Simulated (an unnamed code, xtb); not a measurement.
## Two structures of CBeOS

Structure a: a singlet given by its coordinates. Structure b: a singlet given by its coordinates. Both are isolated molecules in the gas phase, relaxed with B3LYP-D4/def2-TZVP.

a (Å):

```json
{"atom": "C", "x (Å)": "0.0000", "y (Å)": "0.0000", "z (Å)": "-1.0071"}
{"atom": "Be", "x (Å)": "0.0000", "y (Å)": "0.0000", "z (Å)": "0.6924"}
{"atom": "O", "x (Å)": "0.0000", "y (Å)": "0.0000", "z (Å)": "-2.1330"}
{"atom": "S", "x (Å)": "0.0000", "y (Å)": "0.0000", "z (Å)": "2.4477"}
```

Close contacts (Å): C1–Be2 1.70, C1–O3 1.13, Be2–S4 1.76.

b (Å):

```xyz
4

C    -0.6655   -0.3920    0.1650
Be    0.8093    0.7377    0.5788
O    -0.4931    0.3084    1.2384
S     0.7795   -0.1740   -1.0313
```

Close contacts (Å): C1–Be2 1.90, C1–O3 1.29, C1–S4 1.89, Be2–O3 1.52, Be2–S4 1.85.

Which of the two would you expect CCSD(T)/def2-TZVPP electronic energies to favour?

Structure a; the calculation gives E(b) − E(a) = +0.958 eV.

How the difference moves with the method:

```tsv
level	geometry	E(b) − E(a) (eV)	departure from the last row (eV)	job, with rough time for the two
B3LYP-D4/def2-TZVP	B3LYP-D4/def2-TZVP	+1.054	+0.096	optimisation, 41 s
HF/def2-TZVPP	B3LYP-D4/def2-TZVP	+1.162	+0.204	part of the CCSD(T) run
MP2/def2-TZVPP	B3LYP-D4/def2-TZVP	+1.065	+0.107	part of the CCSD(T) run
CCSD(T)/def2-TZVPP	B3LYP-D4/def2-TZVP	+0.958		single point, 12 s
```

The levels shown agree on the order. The largest departure from CCSD(T)/def2-TZVPP is that of HF/def2-TZVPP, 0.204 eV. Levels run at GFN2-xTB geometries aren't shown.

With harmonic frequencies from B3LYP-D4/def2-TZVP (ideal gas, rigid rotor, one conformer each, 298.15 K, 1 atm): the zero-point term adds −0.032 eV; ΔH is +0.901 and ΔG +0.930 eV.

The T1 diagnostic of structures a and b is large, so the coupled-cluster value is less sure. The correlated steps freeze 7 core orbitals; the last core shell of Be is correlated, in a basis made for valence electrons. Programs: unnamed code; the last row on 2 threads of Arm Neoverse V1 on a shared host.

Run times: 12 timed runs behind this (inputs of 4 atoms), on 2 threads of Arm Neoverse V1. The machines were shared, so the times are rough. The unnamed code was a development build.
